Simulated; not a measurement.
```yaml
crystal:
  periodic: [false, false, false]
  atoms:
    - {symbol: C, position_ang: [-1.385525, 1.968762, -0.173887]}
    - {symbol: O, position_ang: [-1.132481, 0.689187, 0.357498]}
    - {symbol: In, position_ang: [0.467476, -0.353584, -0.108241]}
    - {symbol: C, position_ang: [1.156815, -2.265150, 0.482855]}
    - {symbol: F, position_ang: [1.492313, 0.752351, -1.367873]}
    - {symbol: H, position_ang: [-0.607487, 2.315764, -0.863126]}
    - {symbol: H, position_ang: [-1.466355, 2.698198, 0.640869]}
    - {symbol: H, position_ang: [-2.339338, 1.962650, -0.714843]}
    - {symbol: H, position_ang: [1.201128, -2.315697, 1.569988]}
    - {symbol: H, position_ang: [2.146282, -2.427270, 0.059517]}
    - {symbol: H, position_ang: [0.467183, -3.025202, 0.117243]}
basis:
  gaussian: {orbitals: ANO-RCC-VTZP}
hamiltonian: {xc: {name: CAM-B3LYP}}
accuracy: high
scf: {lower_state_search: full}
output: {forces: true}
```

```sh
$ dft run in.yaml --threads 4 --pin off --events-out ev --progress --plain --max-ram 10444MiB
```

Shortened log:

```
Functional definition: CAM-B3LYP
5286 factors; integrals over basis functions are off by at most 4.8e-9 eV
816 factors; integrals over basis functions are off by at most 1.7e-9 eV
mean field evaluation 1: about -166967.8121 eV, gradient 7.8e1 eV
mean field evaluation 2: about -166967.9314 eV, gradient 7.8e1 eV
mean field evaluation 4: about -166978.3546 eV, gradient 1.9e1 eV
mean field evaluation 8: about -166979.0147 eV, gradient 5.6e-1 eV
mean field evaluation 16: about -166979.0280 eV, gradient 3.5e-4 eV
mean field -166979.02799205 eV, -6136.3660962575 hartree, gradient 8.8e-8 eV, S^2 0.000000; 0 other end points of the search recorded, 0 dependent functions left out
reference -166979.02802236 eV, -6136.3660973715 hartree; 42, 42 occupied and 230, 230 virtual orbitals, 5286 factors
Total energy: -166979.02802236 eV, -6136.3660973715 hartree
Relativity: scalar
Atom 0 at    -1.385525     1.968762    -0.173887 Å, force    -0.129288     0.312602    -0.085823 eV/Å
Atom 1 at    -1.132481     0.689187     0.357498 Å, force     0.137287    -0.134659    -0.015142 eV/Å
Atom 2 at     0.467476    -0.353584    -0.108241 Å, force    -0.061752    -0.020762     0.050831 eV/Å
Atom 3 at     1.156815    -2.265150     0.482855 Å, force     0.032865    -0.079380     0.021471 eV/Å
Atom 4 at     1.492313     0.752351    -1.367873 Å, force    -0.004844     0.014870    -0.004910 eV/Å
Atom 5 at    -0.607487     2.315764    -0.863126 Å, force    -0.074729    -0.059643     0.080375 eV/Å
Atom 6 at    -1.466355     2.698198     0.640869 Å, force     0.010989    -0.097043    -0.092339 eV/Å
Atom 7 at    -2.339338     1.962650    -0.714843 Å, force     0.114782    -0.009580     0.068881 eV/Å
Atom 8 at     1.201128    -2.315697     1.569988 Å, force    -0.000143    -0.005617    -0.125244 eV/Å
Atom 9 at     2.146282    -2.427270     0.059517 Å, force    -0.111733     0.002450     0.055722 eV/Å
Atom 10 at     0.467183    -3.025202     0.117243 Å, force     0.086567     0.076760     0.046178 eV/Å
Dipole moment:     0.002803    -0.562380     0.301921 e Å
```

It took 5.2 min on 4 threads of an Arm Neoverse V2 on a shared host, with 3.8 GiB of host memory at the peak.
